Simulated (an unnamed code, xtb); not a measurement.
PBE against PBE0 for C2H10Si2 (SMILES CC[SiH2][SiH3]), multiplicity 1. Each level is taken at its own relaxed geometries (xtb for GFN2-xTB; the unnamed code for the rest; where no basis is named, def2-TZVP; DFT functionals carry a dispersion term only where D3 is named).

The structure compared is the lowest at PBE0 among those that both levels reach and that pass the checks made (modes over 15 cm⁻¹, clear bonding, no singlet with degenerate open orbitals and, where defined, T1 under 0.022 for singlets or 0.03 for open shells and <S²> within 0.1 of the pure value). Its geometry at PBE0:

```xyz
14

C      1.6744     0.6020    -0.6751
C      1.1573     0.2175     0.7079
Si    -0.3317    -0.9379     0.6817
Si    -2.1984     0.0096    -0.3751
H      2.5504     1.2521    -0.6076
H      0.9162     1.1346    -1.2552
H      1.9638    -0.2796    -1.2529
H      1.9456    -0.2786     1.2846
H      0.8847     1.1122     1.2776
H      0.0224    -2.2002    -0.0311
H     -0.7195    -1.3028     2.0750
H     -2.6006     1.2727     0.3049
H     -3.3520    -0.9303    -0.3331
H     -1.9128     0.3285    -1.8016
```
Charge 0, spin multiplicity 1.

At PBE another end (same bonds; that end against this one: another conformation, C–C–Si–Si torsions 180° against 62°; Cs) lies 0.2 kcal/mol lower; it is left out because the other level gives no like end that passes the checks.

```
quantity                               GFN2-xTB    PBE   PBE0  PBE − PBE0
-------------------------------------  --------  -----  -----  ----------
mean C–C bond (Å)                         1.524  1.535  1.526      +0.009
mean C–H bond (Å)                         1.090  1.101  1.094      +0.007
mean C–Si bond (Å)                        1.908  1.898  1.885      +0.013
mean Si–H bond (Å)                        1.469  1.499  1.490      +0.009
mean Si–Si bond (Å)                       2.311  2.353  2.345      +0.008
highest mode (cm⁻¹)                        3026   3036   3118         -83
harmonic zero-point energy (kcal/mol)     65.73  65.10  67.09       -1.99
```

The ab initio and DFT runs are restricted. Only some starts were tried; other isomers or loose complexes may lie lower. Modes are matched by rank, not by symmetry. 

PBE0 is itself an approximate functional, so these are differences between two approximations. Differences are taken before rounding.
Bonds are judged by distance (1.2 times the sum of covalent radii, 1.32 for bridging hydrogen, 1.5 where pieces are held stiffly; atoms across a flat four-ring of two O, N, S or halogen bridges, and doubly bridged s-block atoms, are not joined).
